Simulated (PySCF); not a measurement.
C2H6AlF3Se: core ionisation energies

Compound: Al(SeMe2)F3, C2H6AlF3Se.
Geometry (PBE0-D3(BJ)/def2-SVP, Å), atoms numbered from 1 in this order:
```
atom  x, y, z in Å
Al1    0.6176    0.8744   -1.6190
Se2    0.5148    0.6104    0.8798
C3     0.8929   -1.2918    0.7543
C4    -1.4257    0.5097    0.9057
H5     0.3090   -1.7004   -0.0803
H6     0.6507   -1.7784    1.7070
H7     1.9655   -1.3828    0.5391
H8    -1.7468   -0.0820    0.0389
H9    -1.7572    0.0688    1.8538
H10   -1.7967    1.5391    0.8163
F11    2.2219    0.5471   -1.9260
F12    0.0354    2.4105   -1.8849
F13   -0.4508   -0.3768   -1.9626
```

The calculation used PySCF 2.14.0, delta-SCF UKS SCAN, pcX-2 on the ionised atom, pcseg-1 elsewhere, spin-free X2C. These are vertical core ionisation energies against the vacuum level, from separate self-consistent calculations with and without the core hole.

Question: Give the core binding energies atom by atom.

Answer: 
```tsv
atom(s)	environment	level	binding energy (eV)	count
C3/C4	carbon bonded to Se and 3 H	C 1s	292.03	2
F11/F12/F13	fluorine bonded to Al	F 1s	691.28	3
Al1	aluminium bonded to 3 F and Se	Al 1s	1567.86	1
```

Question: Which effective nuclear charge Zeff reproduces each element's mean 1s value in the hydrogen-like formula E = 13.606 eV × Zeff²?

Answer: C (Z = 6): mean 292.0 eV, Zeff = 4.63, Z − Zeff = 1.37; F (Z = 9): mean 691.3 eV, Zeff = 7.13, Z − Zeff = 1.87; Al (Z = 13): mean 1567.9 eV, Zeff = 10.73, Z − Zeff = 2.27. Means run over the listed sites, weighted by atom count.

Question: What is the longest wavelength that can ionise Al 1s of Al1 vertically?

Answer: λ = hc/E = 12398.42 eV Å / 1567.86 eV = 7.908 Å.

One atom of each set of topologically equivalent atoms was ionised and stands for the set; in this conformer not all members are related by symmetry, and their own values weren't computed. No level of selenium is listed. Geometry: PBE0-D3(BJ)/def2-SVP; no solvent, vibrations or thermal averaging.

On one thread, Arm Neoverse V1 (aarch64), shared host, this took 33 s of wall time and 0.63 GiB of memory at its peak.
